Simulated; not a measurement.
Reactions of CH5B2ClO, SMILES `OCBBCl`.

Calculated with an electronic-structure code (gas phase, PBE0-D4/def2-TZVP geometries, no zero-point term in ΔE). CBS: MP2 limit from def2 TZ/QZ plus the TZ coupled-cluster correction, frozen cores. This one scheme is used for every species. def2 core potentials past Kr. For Br, Se, Te outer-core shells are correlated without core-valence functions, which leaves a few kJ/mol of doubt a bond. Scalar relativity is left out up to krypton. Each species was taken in one conformer, which may not be the lowest. Close contacts that the SMILES don't draw, and that count in the energies: B···O 1.69 Å in `OCBBCl`; O···B 1.68 Å in `BCO`.

(1) Order these by ΔE at CCSD(T)/CBS, lowest first. (An estimate is asked.)
A. `OCBBCl` + HBr → `OCBBr` + `BCl`
B. `OCBBCl` + H–F → `OCBF` + `BCl`
C. `OCBBCl` + H₂ → `BCO` + `BCl`
D. `OCBBCl` + H₂Te → `ClB[TeH]` + `BCO`
E. `OCBBCl` + H₂Se → `ClBB[SeH]` + CH₃OH
F. `OCBBCl` + H–F → `FBBCl` + CH₃OH

Largest T1 diagnostic: 0.014, for `FBBCl`.

Results:

(1) B (-155.4 kJ/mol), F (-123.4 kJ/mol), A (-109.8 kJ/mol), E (-96.0 kJ/mol), D (-77.3 kJ/mol), C (-30.1 kJ/mol).

Wall times of runs on species here (2 to 10 atoms): PBE0-D4/def2-TZVP relaxation (14 runs), 0.15 to 39 s each on 2 to 4 threads; PBE0-D4/def2-TZVP vibrational analysis (12 runs), 0.15 s to 2.4 min each on 2 threads. They ran on various AMD EPYC and Arm Neoverse processors (where recorded). Some hosts were shared, so the times are rough. The program was a development build.
